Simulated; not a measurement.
Input:
A basis named .json is the Basis Set Exchange file of that set.

Input:
```yaml
crystal:
  periodic: [false, false, false]
  atoms:
    - {symbol: B, position_ang: [-0.00000000, -0.00000000, -0.19866434]}
    - {symbol: H, position_ang: [0.00000000, 0.00000000, 0.99332168]}
basis:
  gaussian:
    orbitals: cc-pVTZ
    fitting: {mean_field: def2-universal-jkfit, correlation: cc-pVTZ-RIFIT.json}
magnetization: {spin_polarized: true, initial_magnetization: 2}
correlation: {method: mp2, electrons: outside_noble_gas}
```

**Question.** Which total energy does the run end on?

**Answer.** -25.16694 Eh (RI-MP2/cc-pVTZ). The basis has 44 functions.

This is an excited triplet: at this geometry the singlet lies 1.31 eV lower at CCSD(T)/CBS(aug-cc-pVTZ,aug-cc-pVQZ).
